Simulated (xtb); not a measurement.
xtb input (GFN2-xTB):

```bash
xtb mol.xyz --gfn 2 --sp --chrg 0 --uhf 2
```
mol.xyz:
```
2

As    -0.00000000    -0.00000000    -0.04516217
H      0.00000000     0.00000000     1.49035146
```

Output:

```
-----------------------------------------------------------
     |                   =====================                   |
     |                           x T B                           |
     |                   =====================                   |
     |                         S. Grimme                         |
     |          Mulliken Center for Theoretical Chemistry        |
     |                    University of Bonn                     |
      -----------------------------------------------------------

   xtb is free software: you can redistribute it and/or modify it under
   the terms of the GNU Lesser General Public License as published by
   the Free Software Foundation, either version 3 of the License, or
   (at your option) any later version.

   xtb is distributed in the hope that it will be useful,
   but WITHOUT ANY WARRANTY; without even the implied warranty of
   MERCHANTABILITY or FITNESS FOR A PARTICULAR PURPOSE.  See the
   GNU Lesser General Public License for more details.

   Cite this work as:
   * C. Bannwarth, E. Caldeweyher, S. Ehlert, A. Hansen, P. Pracht,
     J. Seibert, S. Spicher, S. Grimme, WIREs Comput. Mol. Sci., 2020, 11,
     e01493. DOI: 10.1002/wcms.1493

   for GFN2-xTB:
   * C. Bannwarth, S. Ehlert and S. Grimme., J. Chem. Theory Comput., 2019,
     15, 1652-1671. DOI: 10.1021/acs.jctc.8b01176
   for GFN1-xTB:
   * S. Grimme, C. Bannwarth, P. Shushkov, J. Chem. Theory Comput., 2017,
     13, 1989-2009. DOI: 10.1021/acs.jctc.7b00118
   for GFN0-xTB:
   * P. Pracht, E. Caldeweyher, S. Ehlert, S. Grimme, ChemRxiv, 2019, preprint.
     DOI: 10.26434/chemrxiv.8326202.v1
   for GFN-FF:
   * S. Spicher and S. Grimme, Angew. Chem. Int. Ed., 2020, 59, 15665-15673.
     DOI: 10.1002/anie.202004239

   for ALPB and GBSA implicit solvation:
   * S. Ehlert, M. Stahn, S. Spicher, S. Grimme, J. Chem. Theory Comput.,
     2021, 17, 4250-4261. DOI: 10.1021/acs.jctc.1c00471

   for ddCOSMO and CPCM-X implicit solvation:
   * M. Stahn, S. Ehlert, S. Grimme, J. Phys. Chem. A,
     2023, XX, XXXX-XXXX. DOI: 10.1021/acs.jpca.3c04382

   for DFT-D4:
   * E. Caldeweyher, C. Bannwarth and S. Grimme, J. Chem. Phys., 2017,
     147, 034112. DOI: 10.1063/1.4993215
   * E. Caldeweyher, S. Ehlert, A. Hansen, H. Neugebauer, S. Spicher,
     C. Bannwarth and S. Grimme, J. Chem. Phys., 2019, 150, 154122.
     DOI: 10.1063/1.5090222
   * E. Caldeweyher, J.-M. Mewes, S. Ehlert and S. Grimme, Phys. Chem. Chem. Phys.
     2020, 22, 8499-8512. DOI: 10.1039/D0CP00502A

   for sTDA-xTB:
   * S. Grimme and C. Bannwarth, J. Chem. Phys., 2016, 145, 054103.
     DOI: 10.1063/1.4959605

   in the mass-spec context:
   * V. Asgeirsson, C. Bauer and S. Grimme, Chem. Sci., 2017, 8, 4879.
     DOI: 10.1039/c7sc00601b
   * J. Koopman and S. Grimme, ACS Omega 2019, 4, 12, 15120-15133.
     DOI: 10.1021/acsomega.9b02011

   for metadynamics refer to:
   * S. Grimme, J. Chem. Theory Comput., 2019, 155, 2847-2862
     DOI: 10.1021/acs.jctc.9b00143

   for SPH calculations refer to:
   * S. Spicher and S. Grimme, J. Chem. Theory Comput., 2021, 17, 1701-1714
     DOI: 10.1021/acs.jctc.0c01306

   for ONIOM refer to:
   * C. Plett, A. Katbashev, S. Ehlert, S. Grimme, M. Bursch,
     Phys. Chem. Chem. Phys., 2023, 25, 17860-17868. DOI: 10.1039/D3CP02178E

   for DIPRO refer to:
   * J. Kohn, N. Gildemeister, S. Grimme, D. Fazzi, A. Hansen,
     J. Chem. Phys., 2023, just accepted.

   for PTB refer to:
   * S. Grimme, M. Mueller, A. Hansen, J. Chem. Phys., 2023, 158, 124111.
     DOI: 10.1063/5.0137838

   with help from (in alphabetical order)
   P. Atkinson, C. Bannwarth, F. Bohle, G. Brandenburg, E. Caldeweyher
   M. Checinski, S. Dohm, S. Ehlert, S. Ehrlich, I. Gerasimov, C. Hölzer
   A. Katbashev, J. Kohn, J. Koopman, C. Lavigne, S. Lehtola, F. März, M. Müller,
   F. Musil, H. Neugebauer, J. Pisarek, C. Plett, P. Pracht, F. Pultar,
   J. Seibert, P. Shushkov, S. Spicher, M. Stahn, M. Steiner, T. Strunk,
   J. Stückrath, T. Rose, and J. Unsleber

   ID    Z sym.   atoms
    1   33 As     1
    2    1 H      2

           -------------------------------------------------
          |                Calculation Setup                |
           -------------------------------------------------

           -------------------------------------------------
          |                 G F N 2 - x T B                 |
           -------------------------------------------------

        Reference                      10.1021/acs.jctc.8b01176
      * Hamiltonian:
        H0-scaling (s, p, d)           1.850000    2.230000    2.230000
        zeta-weighting                 0.500000
      * Dispersion:
        s8                             2.700000
        a1                             0.520000
        a2                             5.000000
        s9                             5.000000
      * Repulsion:
        kExp                           1.500000    1.000000
        rExp                           1.000000
      * Coulomb:
        alpha                          2.000000
        third order                    shell-resolved
        anisotropic                    true
        a3                             3.000000
        a5                             4.000000
        cn-shift                       1.200000
        cn-exp                         4.000000
        max-rad                        5.000000

          ...................................................
          :                      SETUP                      :
          :.................................................:
          :  # basis functions                  11          :
          :  # atomic orbitals                  10          :
          :  # shells                            4          :
          :  # electrons                         6          :
          :  max. iterations                   250          :
          :  Hamiltonian                  GFN2-xTB          :
          :  restarted?                      false          :
          :  GBSA solvation                  false          :
          :  PC potential                    false          :
          :  electronic temp.          300.0000000     K    :
          :  accuracy                    1.0000000          :
          :  -> integral cutoff          0.2500000E+02      :
          :  -> integral neglect         0.1000000E-07      :
          :  -> SCF convergence          0.1000000E-05 Eh   :
          :  -> wf. convergence          0.1000000E-03 e    :
          :  Broyden damping             0.4000000          :
          :  net charge                          0          :
          :  unpaired electrons                  2          :
          ...................................................

 iter      E             dE          RMSdq      gap      omega  full diag
   1     -2.7849563 -0.278496E+01  0.809E+00    4.88       0.0  T
   2     -2.7854565 -0.500178E-03  0.489E+00    4.96       1.0  T
   3     -2.7855912 -0.134741E-03  0.808E-01    5.27       1.0  T
   4     -2.7853206  0.270672E-03  0.151E+00    5.31       1.0  T
   5     -2.7857189 -0.398373E-03  0.544E-01    5.16       1.0  T
   6     -2.7857462 -0.272619E-04  0.178E-01    5.18       1.0  T
   7     -2.7857503 -0.411280E-05  0.385E-02    5.20       1.8  T
   8     -2.7857504 -0.127275E-06  0.133E-02    5.20       5.3  T
   9     -2.7857505 -0.181131E-07  0.111E-04    5.20     635.6  T
  10     -2.7857505 -0.411227E-12  0.387E-05    5.20    1827.9  T

   *** convergence criteria satisfied after 10 iterations ***

         #    Occupation            Energy/Eh            Energy/eV
      -------------------------------------------------------------
         1        2.0000           -0.5856605             -15.9366
         2        2.0000           -0.4160857             -11.3223
         3        1.0000           -0.3094824              -8.4214
         4        1.0000           -0.3094824              -8.4214 (HOMO)
         5                         -0.1185322              -3.2254 (LUMO)
         6                          0.0272743               0.7422
         7                          0.0272743               0.7422
         8                          0.0318854               0.8676
         9                          0.0318854               0.8676
        10                          0.5706826              15.5291
      -------------------------------------------------------------
                  HL-Gap            0.1909503 Eh            5.1960 eV
             Fermi-level           -0.2883957 Eh           -7.8476 eV

 transition dipole moment (au) for excitation:           3           4
     X       Y       Z
  -0.0000   0.0000   0.0000  total (au/Debye):    0.000   0.000
 dE (eV)             :    0.000
 oscillator strength :  0.34450E-47

 SCC (total)                   0 d,  0 h,  0 min,  0.003 sec
 SCC setup                      ...        0 min,  0.000 sec (  4.963%)
 Dispersion                     ...        0 min,  0.000 sec (  1.531%)
 classical contributions        ...        0 min,  0.000 sec (  1.016%)
 integral evaluation            ...        0 min,  0.001 sec ( 16.512%)
 iterations                     ...        0 min,  0.002 sec ( 52.183%)
 molecular gradient             ...        0 min,  0.000 sec (  6.672%)
 printout                       ...        0 min,  0.001 sec ( 16.664%)

         :::::::::::::::::::::::::::::::::::::::::::::::::::::
         ::                     SUMMARY                     ::
         :::::::::::::::::::::::::::::::::::::::::::::::::::::
         :: total energy              -2.781736694936 Eh    ::
         :: gradient norm              0.006961935013 Eh/a0 ::
         :: HOMO-LUMO gap              5.196020825024 eV    ::
         ::.................................................::
         :: SCC energy                -2.785750460878 Eh    ::
         :: -> isotropic ES           -0.002413104189 Eh    ::
         :: -> anisotropic ES         -0.000096540391 Eh    ::
         :: -> anisotropic XC          0.000497127169 Eh    ::
         :: -> dispersion             -0.000309803491 Eh    ::
         :: repulsion energy           0.004013765942 Eh    ::
         :: add. restraining           0.000000000000 Eh    ::
         :: total charge              -0.000000000000 e     ::
         :::::::::::::::::::::::::::::::::::::::::::::::::::::

           -------------------------------------------------
          |                Property Printout                |
           -------------------------------------------------

    * Orbital Energies and Occupations

         #    Occupation            Energy/Eh            Energy/eV
      -------------------------------------------------------------
         1        2.0000           -0.5856605             -15.9366
         2        2.0000           -0.4160857             -11.3223
         3        1.0000           -0.3094824              -8.4214
         4        1.0000           -0.3094824              -8.4214 (HOMO)
         5                         -0.1185322              -3.2254 (LUMO)
         6                          0.0272743               0.7422
         7                          0.0272743               0.7422
         8                          0.0318854               0.8676
         9                          0.0318854               0.8676
        10                          0.5706826              15.5291
      -------------------------------------------------------------
                  HL-Gap            0.1909503 Eh            5.1960 eV
             Fermi-level           -0.2883957 Eh           -7.8476 eV

     #   Z          covCN         q      C6AA      α(0)
     1  33 As       0.967     0.055   246.668    29.803
     2   1 H        0.967    -0.055     4.193     3.200

 Mol. C6AA /au·bohr⁶  :        314.260439
Note: The following floating-point exceptions are signalling: IEEE_DENORMAL
normal termination of xtb
 Mol. C8AA /au·bohr⁸  :      20984.206032
 Mol. α(0) /au        :         33.003340

Wiberg/Mayer (AO) data.
largest (>0.10) Wiberg bond orders for each atom

 ---------------------------------------------------------------------------
     #   Z sym  total        # sym  WBO       # sym  WBO       # sym  WBO
 ---------------------------------------------------------------------------
     1  33 As   0.997 --     2 H    0.997
     2   1 H    0.997 --     1 As   0.997
 ---------------------------------------------------------------------------

Topologies differ in total number of bonds
Writing topology from bond orders to xtbtopo.mol

molecular dipole:
                 x           y           z       tot (Debye)
 q only:        0.000       0.000      -0.158
   full:        0.000      -0.000       0.087       0.221
molecular quadrupole (traceless):
                xx          xy          yy          xz          yz          zz
 q only:        0.216       0.000       0.216       0.000       0.000      -0.432
  q+dip:       -0.019       0.000      -0.019      -0.000      -0.000       0.039
   full:        0.244       0.000       0.244       0.000      -0.000      -0.489

           -------------------------------------------------
          | TOTAL ENERGY               -2.781736694936 Eh   |
          | GRADIENT NORM               0.006961935013 Eh/α |
          | HOMO-LUMO GAP               5.196020825024 eV   |
           -------------------------------------------------

------------------------------------------------------------------------
------------------------------------------------------------------------
 total:
 SCF:
```
